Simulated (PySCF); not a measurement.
Atoms are numbered as in `[CH3:1][O:2]/[CH:3]=[CH:4]/[CH:5]([CH3:6])[CH3:7]`; H(Xn) means a hydrogen on atom n.

PySCF 2.14 calculation with geometry from PBE0-D3(BJ)/def2-SVP, couplings computed with B3LYP/pcJ-1 (without the spin–dipole term) and NMR shieldings at CAM-B3LYP/pcSseg-1/GIAO; fast rotation and ring inversion assumed for equivalent nuclei, a single conformation, no relativistic terms, gas phase.

Chemical shifts δ = σref − σ; TMS for 1H (σref 31.33), all at this level.

The spectrum was simulated from the full spin Hamiltonian at 600 MHz with 1.2 Hz Lorentzian lines, from shifts rounded to 0.01 ppm and J to 0.1 Hz, couplings under 1 Hz left out.

Question: List the maxima of its 1H spectrum with integrals.

Answer: 
Maxima in Hz from TMS (height), grouped by integral:
1H: 3906.9 (16), 3893.2 (17)
1H: 2550.4 (8), 2539.4 (9), 2536.7 (9), 2525.7 (8)
3H: 2046.0 (99)
1H: 1075.0 (4), 1071.5 (2), 1067.7 (5), 1064.0 (4), 1060.2 (4), 1056.7 (5), 1052.9 (2), 1049.2 (4), 1041.9 (2)
6H: 615.7 (100), 608.2 (97)

Question: Summarise it as multiplets with assignments.

Answer: 1H NMR (600 MHz, computed): δ 6.50 (d, J = 13.7 Hz, 1H, H(C3)), 4.23 (dd, J = 13.7, 11.0 Hz, 1H, H(C4)), 3.41 (s, 3H, H(C1)), 1.77 (d of sept, J = 11.0, 7.4 Hz, 1H, H(C5)), 1.02 (d, J = 7.4 Hz, 6H, H(C6)/H(C7)). These are first-order names; overlap and second-order distortion can hide them in the list.

Splittings below 1 Hz are ignored in the labels, and close J values are merged. Unscaled 3J(H,H) at this level run about 10 % above measured values. Couplings across =CH–CH2 type bonds come from one rotamer and its mirror image, and can be 1–2 Hz further off. Only one conformer was computed, so three-bond couplings in flexible chains and rings are approximate.

Wall-clock times with 19 atoms in the input: CAM-B3LYP/pcSseg-1 NMR shielding, 20 s; B3LYP/pcJ-1 indirect spin-spin coupling, 56 s. They ran on one thread (processor not recorded). Each time covers all that its run computed.
